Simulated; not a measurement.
A set of 12 reactions (ligand exchange), with CCSD(T)/CBS values in kJ/mol:

```tsv
reaction	ΔE
`CBCS` + HCl → `SCBCl` + CH₄	-76.7
`CO[C](=N)[SnH3]` + `OC(F)(F)F` → `FC(F)(F)[O][SnH3]` + `COC=N`	-78.2
`F[CH]([SiH3])[SnH3]` + `C=N` → `C=[N][SnH3]` + `FC[SiH3]`	-15.5
`CB(O)[SiH2][SiH3]` + H–F → `CB(O)F` + `[SiH3][SiH3]`	-167.0
`N[SiH2][TeH]` + NH₃ → `N[SiH2]N` + H₂Te	6.8
`O[Si](O)(O)[O][Al]([F])[Cl]` + HCl → `[F][Al]([Cl])[Cl]` + `O[Si](O)(O)O`	1.5
`[OH][Ti]([SH])([SH])[SH]` + HCl → `[SH][Ti]([SH])([SH])[Cl]` + H₂O	-29.2
`[CH3][In]([F])[GeH3]` + `O[SiH3]` → `[CH3][In]([F])[O][SiH3]` + GeH₄	4.4
`CN([SiH3])[SiH2]O` + `C[NH][GeH3]` → `C[N]([GeH3])[SiH2]O` + `CN[SiH3]`	-3.1
`C[SiH2]C(F)(F)F` + `[OH][GeH3]` → `C[SiH2][O][GeH3]` + `FC(F)F`	-136.1
`CBCN` + `OCO` → `CBOCO` + CH₃NH₂	-139.8
`[CH3][SnH2][BH][SiH3]` + `CNC` → `CN(C)[SiH3]` + `[BH2][SnH2][CH3]`	-48.7
```

Isolated molecules relaxed with PBE0-D4/def2-TZVP; ΔE leaves out vibrations. CCSD(T)/CBS is the MP2 limit (def2-TZVPP, def2-QZVPP) plus CCSD(T) − MP2 in def2-TZVPP, frozen cores. This one scheme is used for every species. Functionals use def2-TZVPP. B3LYP here is the variant with VWN-RPA as its local correlation; programs differ in this. def2 core potentials past Kr. For Ge, In, Sn, Te, Ti outer-core shells are correlated without core-valence functions, which leaves a few kJ/mol of doubt a bond. Scalar relativity is left out up to krypton. Each species was taken in one conformer, which may not be the lowest. Close contacts that the SMILES don't draw, and that count in the energies: S···B 2.15 Å in `CBCS`.

**Question.** Give the mean, mean absolute and largest difference (level minus CCSD(T)/CBS, kJ/mol) for: PBE-D4, r2SCAN-D4, PBE0-D4, B3LYP-D4, ωB97X-V, ωB97M-V, B2PLYP, PBE0, B3LYP, HF/def2-TZVPP, MP2/def2-TZVPP, SCS-MP2/def2-TZVPP, MP2/def2-QZVPP, CCSD/CBS(def2). (Best estimate.)

**Answer.** The program gave:
```tsv
level	mean	mean absolute	largest
PBE-D4	7.8	8.9	19.9
r2SCAN-D4	0.8	3.3	-7.5
PBE0-D4	4.8	5.7	15.0
B3LYP-D4	-0.7	4.0	-8.1
ωB97X-V	-0.7	4.3	14.8
ωB97M-V	-0.3	4.2	-11.0
B2PLYP	-4.0	4.5	-15.6
PBE0	3.6	5.9	16.4
B3LYP	-2.6	6.6	-19.2
HF/def2-TZVPP	-13.8	17.0	-44.0
MP2/def2-TZVPP	-2.8	4.3	-11.1
SCS-MP2/def2-TZVPP	-4.9	5.5	-12.0
MP2/def2-QZVPP	-2.8	3.9	-13.7
CCSD/CBS(def2)	-1.1	2.7	7.1
```

The largest T1 diagnostic in the set is 0.028, for `[SH][Ti]([SH])([SH])[Cl]` (customary mark 0.02).

CCSD(T)/CBS is a level of theory with its own doubt, and the functionals carry their triple-zeta basis error, so these figures describe this set and don't rank the functionals.

Wall times of runs on species here (2 to 14 atoms): PBE-D4/def2-TZVPP single point (46 runs), 0.2 to 9.5 s each on 2 to 4 threads, plus one NVIDIA H100 GPU for 4 of the runs; wB97X-V/def2-TZVPP single point (46 runs), 0.4 to 29 s each on 2 to 4 threads, plus one NVIDIA H100 GPU for 4 of the runs; CCSD(T)/def2-QZVPP single point (14 runs), 0.75 to 44 s each on 2 to 4 threads, plus one NVIDIA H100 GPU for 3 of the runs; PBE0-D4/def2-TZVP vibrational analysis (38 runs), 0.8 s to 6.5 min each on 2 to 4 threads, plus one NVIDIA H100 GPU for 2 of the runs. They ran on various AMD EPYC, Arm Neoverse and Intel Xeon processors (where recorded). Some hosts and some GPUs were shared with other jobs. The program was a development build.
